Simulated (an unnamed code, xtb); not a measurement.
**Ranking isomers of C4H5N3O**

10 gas-phase structures of C4H5N3O, from a drawn sample of its isomers (lower ones may exist). Each was relaxed with GFN2-xTB; where two conformers were screened, the lower at r2SCAN-D4/def2-SVP//GFN2-xTB is listed:

A. `OCc1ncncn1`, a singlet
B. `Cn1ncc(C=O)n1`, a singlet
C. `COc1cnncn1`, a singlet
D. `CC(=O)c1cnn[nH]1`, a singlet
E. `C/N=C\c1ncno1`, a singlet
F. `C=Nc1ncc(N)o1`, a singlet
G. `CC(=O)c1nc[nH]n1`, a singlet
H. `Nc1c[nH]nc1C=O`, a singlet
I. `OCc1cnncn1`, a singlet
J. `NC(=O)C1=NCC=N1`, a singlet

**Question.** Estimate their order in r2SCAN-D4/def2-SVP//GFN2-xTB energy at these geometries, lowest first.

**Answer.** Calculated order at r2SCAN-D4/def2-SVP//GFN2-xTB: J (0.0), G (0.5), A (2.3), H (4.1), D (14.5), F (15.6), B (17.7), C (26.3), I (31.5), E (41.7) kcal/mol. Less than 1 kcal/mol parts J and G, so the order within that pair means little.

Energies above the lowest of each column, in kcal/mol; the last columns are at r2SCAN-D4/def2-SVP geometries and were run for some of them only (a dash: not run or not comparable):

| structure | GFN2-xTB | HF/STO-3G | r2SCAN-D4/def2-SVP//GFN2-xTB | r2SCAN-D4/def2-SVP | CCSD(T)/def2-SVP + ΔMP2/def2-TZVPP |
| --- | --- | --- | --- | --- | --- |
| J | 10.2 | 16.1 | 0.0 | 0.0 | 0.0 |
| G | 3.7 | 0.0 | 0.5 | 0.5 | 3.0 |
| A | 0.0 | 2.8 | 2.3 | 2.5 | 0.0 |
| H | 13.4 | 23.9 | 4.1 | 4.4 | 11.5 |
| D | 16.1 | 12.4 | 14.5 | 14.5 | – |
| F | 7.2 | 18.6 | 15.6 | 15.5 | – |
| B | 14.3 | 13.6 | 17.7 | – | – |
| C | 13.3 | 11.3 | 26.3 | – | – |
| I | 25.4 | 23.2 | 31.5 | – | – |
| E | 28.8 | 15.6 | 41.7 | – | – |

CCSD(T)/def2-SVP + ΔMP2/def2-TZVPP puts A lowest of those it was run on, with J within 1 kcal/mol; HF/STO-3G picks G. CCSD(T)/def2-SVP + ΔMP2/def2-TZVPP orders those it was run on as A (0.0), J (0.0), G (3.0), H (11.5) kcal/mol. Less than 1 kcal/mol parts A and J, so the order within that pair means little. Flexible structures stand in one conformer each, not always the lowest. Frequencies (GFN2-xTB) were run for A, G, H, J alone. The ΔMP2 step shifts differences by up to 4.3 kcal/mol, which makes them less sure. ΔMP2 is the change of the MP2 energy from the smaller to the larger basis.

Over these structures GFN2-xTB departs from r2SCAN-D4/def2-SVP//GFN2-xTB by 6.6 kcal/mol on average once a common shift is removed. The r2SCAN-D4/def2-SVP//GFN2-xTB energy: about 1.9 s on a shared host (unnamed code, xtb 6.7.1).

Hardware for the timed runs behind this: 4 threads of Arm Neoverse V1. The machines were shared with other jobs. The unnamed code was a development build.
